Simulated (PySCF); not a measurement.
Isomers of C5H7F2NOSi, mass 163.026 u with the commonest isotopes. Method: PBE0-D3(BJ)/def2-SVP geometry optimisation, gas phase in PySCF. One conformer each, none proved a minimum here; rigid rotors.

Question: Order these by out-of-plane moment Σ m c² = (Ia + Ib − Ic)/2, smallest first.
A. `[N:1]#[C:2][Si@@H:3]1[CH2:4][C@@H:5]([F:6])[O:7][CH2:8][C@@H:9]1[F:10]` with C2–Si3–C4–C5 -161°, Si3–C4–C5–F6 -63°, C4–C5–O7–C8 -70°, C5–O7–C8–C9 65°
B. `[N:1]#[C:2][Si@@H:3]1[CH2:4][C@H:5]([F:6])[O:7][CH2:8][C@@H:9]1[F:10]` with C2–Si3–C4–C5 -75°, Si3–C4–C5–F6 72°, C4–C5–O7–C8 69°, C5–O7–C8–C9 -74°
C. `[N:1]#[C:2][C@:3]1([CH:4]([F:5])[F:6])[CH2:7][O:8][SiH2:9][CH2:10]1` with C2–C3–C4–F5 -65°, C2–C3–C7–O8 -78°, C3–C7–O8–Si9 -27°, C7–O8–Si9–C10 5°, O8–Si9–C10–C3 18°
D. `[N:1]#[C:2][Si@@H:3]1[CH2:4][C@@H:5]([F:6])[O:7][CH2:8][C@H:9]1[F:10]` with C2–Si3–C4–C5 -159°, Si3–C4–C5–F6 -68°, C4–C5–O7–C8 -70°, C5–O7–C8–C9 72°

Answer: D (56.62 u·Å²), A (60.10 u·Å²), C (92.57 u·Å²), B (111.10 u·Å²).

Question: Order these by dipole moment, smallest first.
A. `[N:1]#[C:2][Si@@H:3]1[CH2:4][C@@H:5]([F:6])[O:7][CH2:8][C@H:9]1[F:10]` with C2–Si3–C4–C5 -159°, Si3–C4–C5–F6 -68°, C4–C5–O7–C8 -70°, C5–O7–C8–C9 72°
B. `[N:1]#[C:2][Si@@H:3]1[CH2:4][C@H:5]([F:6])[O:7][CH2:8][C@@H:9]1[F:10]` with C2–Si3–C4–C5 -75°, Si3–C4–C5–F6 72°, C4–C5–O7–C8 69°, C5–O7–C8–C9 -74°
C. `[N:1]#[C:2][C@:3]1([CH:4]([F:5])[F:6])[CH2:7][O:8][SiH2:9][CH2:10]1` with C2–C3–C4–F5 -65°, C2–C3–C7–O8 -78°, C3–C7–O8–Si9 -27°, C7–O8–Si9–C10 5°, O8–Si9–C10–C3 18°
D. `[N:1]#[C:2][Si@@H:3]1[CH2:4][C@@H:5]([F:6])[O:7][CH2:8][C@@H:9]1[F:10]` with C2–Si3–C4–C5 -161°, Si3–C4–C5–F6 -63°, C4–C5–O7–C8 -70°, C5–O7–C8–C9 65°

Answer: A (3.07 D), D (3.28 D), C (3.44 D), B (4.88 D).

Question: Order these by radius of gyration √(Σ m r²/M), largest first.
A. `[N:1]#[C:2][C@:3]1([CH:4]([F:5])[F:6])[CH2:7][O:8][SiH2:9][CH2:10]1` with C2–C3–C4–F5 -65°, C2–C3–C7–O8 -78°, C3–C7–O8–Si9 -27°, C7–O8–Si9–C10 5°, O8–Si9–C10–C3 18°
B. `[N:1]#[C:2][Si@@H:3]1[CH2:4][C@H:5]([F:6])[O:7][CH2:8][C@@H:9]1[F:10]` with C2–Si3–C4–C5 -75°, Si3–C4–C5–F6 72°, C4–C5–O7–C8 69°, C5–O7–C8–C9 -74°
C. `[N:1]#[C:2][Si@@H:3]1[CH2:4][C@@H:5]([F:6])[O:7][CH2:8][C@@H:9]1[F:10]` with C2–Si3–C4–C5 -161°, Si3–C4–C5–F6 -63°, C4–C5–O7–C8 -70°, C5–O7–C8–C9 65°
D. `[N:1]#[C:2][Si@@H:3]1[CH2:4][C@@H:5]([F:6])[O:7][CH2:8][C@H:9]1[F:10]` with C2–Si3–C4–C5 -159°, Si3–C4–C5–F6 -68°, C4–C5–O7–C8 -70°, C5–O7–C8–C9 72°

Answer: D (2.250 Å), C (2.188 Å), A (2.138 Å), B (2.097 Å).

```json
{"SMILES": "N#C[C@]1(C(F)F)CO[SiH2]C1", "point group": "C1", "Ia (u·Å²)": "301.99", "Ib (u·Å²)": "535.62", "Ic (u·Å²)": "652.46", "κ": "-0.62", "μa (D)": "0.33", "μb (D)": "2.82", "μc (D)": "1.95"}
{"SMILES": "N#C[Si@@H]1C[C@@H](F)OC[C@H]1F", "point group": "C1", "Ia (u·Å²)": "309.99", "Ib (u·Å²)": "572.09", "Ic (u·Å²)": "768.83", "κ": "-0.54", "μa (D)": "2.90", "μb (D)": "0.87", "μc (D)": "0.51"}
{"SMILES": "N#C[Si@@H]1C[C@@H](F)OC[C@@H]1F", "point group": "C1", "Ia (u·Å²)": "267.93", "Ib (u·Å²)": "572.58", "Ic (u·Å²)": "720.30", "κ": "-0.69", "μa (D)": "3.04", "μb (D)": "0.37", "μc (D)": "1.18"}
{"SMILES": "N#C[Si@@H]1C[C@H](F)OC[C@@H]1F", "point group": "C1", "Ia (u·Å²)": "372.68", "Ib (u·Å²)": "455.46", "Ic (u·Å²)": "605.93", "κ": "0.06", "μa (D)": "2.74", "μb (D)": "1.53", "μc (D)": "3.74"}
```

Cost: 4 timed runs behind this (PBE0-D3(BJ)/def2-SVP geometry optimisation; inputs of 17 atoms) needed 87 s to 4 min of wall time each, on one thread of various Arm Neoverse and Intel Xeon processors. The hosts were shared with other jobs.
